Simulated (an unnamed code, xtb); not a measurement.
Two isomers of C4H6BNS

We compare a, `Bc1ncsc1C`, a singlet, with b, `Bc1cnc(C)s1`, a singlet. Both are isolated molecules in the gas phase, relaxed with B3LYP/def2-SVP; the shapes shown needn't be the lowest conformers.

a (Å):

```xyz
13

C     0.3920    1.2788   -0.5613
C     1.9674   -0.0784   -1.3663
C     0.4839    0.4008    0.5235
C    -0.2704    0.4088    1.8165
B    -0.5451    2.4908   -0.6558
N     1.2564    0.9642   -1.6123
S     1.6696   -0.8216    0.2021
H    -1.2935    2.7691    0.2486
H    -0.5363    3.1763   -1.6450
H     2.7102   -0.5073   -2.0444
H    -0.9683    1.2549    1.8433
H    -0.8480   -0.5209    1.9493
H     0.4118    0.4946    2.6783
```

b (Å):

```yaml
atoms:
  - { symbol: C, position_ang: [0.4456, 2.2202, 0.1065] }
  - { symbol: C, position_ang: [1.5639, 1.4157, -0.0988] }
  - { symbol: C, position_ang: [0.1279, -0.2347, 0.1499] }
  - { symbol: C, position_ang: [-0.3826, -1.6401, 0.2009] }
  - { symbol: B, position_ang: [0.3704, 3.7384, 0.1325] }
  - { symbol: N, position_ang: [1.3874, 0.0732, -0.0731] }
  - { symbol: S, position_ang: [-0.9162, 1.1434, 0.3472] }
  - { symbol: H, position_ang: [-0.6696, 4.3172, 0.3264] }
  - { symbol: H, position_ang: [1.3838, 4.3691, -0.0469] }
  - { symbol: H, position_ang: [2.5625, 1.8249, -0.2734] }
  - { symbol: H, position_ang: [-0.7210, -1.9642, -0.7983] }
  - { symbol: H, position_ang: [-1.2301, -1.7456, 0.8936] }
  - { symbol: H, position_ang: [0.4329, -2.3078, 0.5119] }
```

Runs give these differences E(b) − E(a): GFN2-xTB −4.3 kcal/mol; HF/STO-3G −4.1 kcal/mol (at GFN2-xTB geometries); r2SCAN-D4/def2-SVP −8.6 kcal/mol (at GFN2-xTB geometries).

Question: Estimate E(b) − E(a) at the level CCSD(T)/def2-SVP + ΔMP2/def2-TZVPP.

Answer: Calculated at CCSD(T)/def2-SVP + ΔMP2/def2-TZVPP: E(b) − E(a) = −7.1 kcal/mol, so structure b lies lower.

Level by level:

```json
{"level": "GFN2-xTB", "geometry": "GFN2-xTB", "E(b) − E(a) (kcal/mol)": "−4.3", "departure from the last row (kcal/mol)": "+2.8", "job, with rough time for the two": "optimisation"}
{"level": "HF/STO-3G", "geometry": "GFN2-xTB", "E(b) − E(a) (kcal/mol)": "−4.1", "departure from the last row (kcal/mol)": "+3.0", "job, with rough time for the two": "single point, 0.66 s"}
{"level": "r2SCAN-D4/def2-SVP", "geometry": "GFN2-xTB", "E(b) − E(a) (kcal/mol)": "−8.6", "departure from the last row (kcal/mol)": "−1.5", "job, with rough time for the two": "single point, 4.4 s"}
{"level": "B3LYP/def2-SVP", "geometry": "B3LYP/def2-SVP", "E(b) − E(a) (kcal/mol)": "−7.6", "departure from the last row (kcal/mol)": "−0.4", "job, with rough time for the two": "optimisation, 2.2 min"}
{"level": "HF/def2-SVP", "geometry": "B3LYP/def2-SVP", "E(b) − E(a) (kcal/mol)": "−8.6", "departure from the last row (kcal/mol)": "−1.4", "job, with rough time for the two": "part of the CCSD(T) run"}
{"level": "MP2/def2-SVP", "geometry": "B3LYP/def2-SVP", "E(b) − E(a) (kcal/mol)": "−6.9", "departure from the last row (kcal/mol)": "+0.2", "job, with rough time for the two": "part of the CCSD(T) run"}
{"level": "CCSD(T)/def2-SVP", "geometry": "B3LYP/def2-SVP", "E(b) − E(a) (kcal/mol)": "−6.9", "departure from the last row (kcal/mol)": "+0.2", "job, with rough time for the two": "single point"}
{"level": "CCSD(T)/def2-SVP + ΔMP2/def2-TZVPP", "geometry": "B3LYP/def2-SVP", "E(b) − E(a) (kcal/mol)": "−7.1", "departure from the last row (kcal/mol)": "", "job, with rough time for the two": "single point, 68 s"}
```

As drawn, both hold the same kinds of bond in the same numbers.

The levels shown agree on the order. The largest departure from CCSD(T)/def2-SVP + ΔMP2/def2-TZVPP is that of HF/STO-3G, 3.0 kcal/mol. The last row adds to CCSD(T) the change of the MP2 difference between the two basis sets, here −0.2 kcal/mol.

With thermal terms from frequencies at re-optimised GFN2-xTB minima (ideal gas, soft modes damped towards free rotors, one conformer each, 298.15 K, 1 atm): on the last row, ΔE + ΔZPE = −7.2, ΔH = −7.1, ΔG = −7.2 kcal/mol.

The correlated steps freeze 11 core orbitals. Run with the unnamed code, xtb 6.7.1; the last row on 2 threads of Intel(R) Xeon(R) Platinum 8488C (Sapphire Rapids) on a shared host.
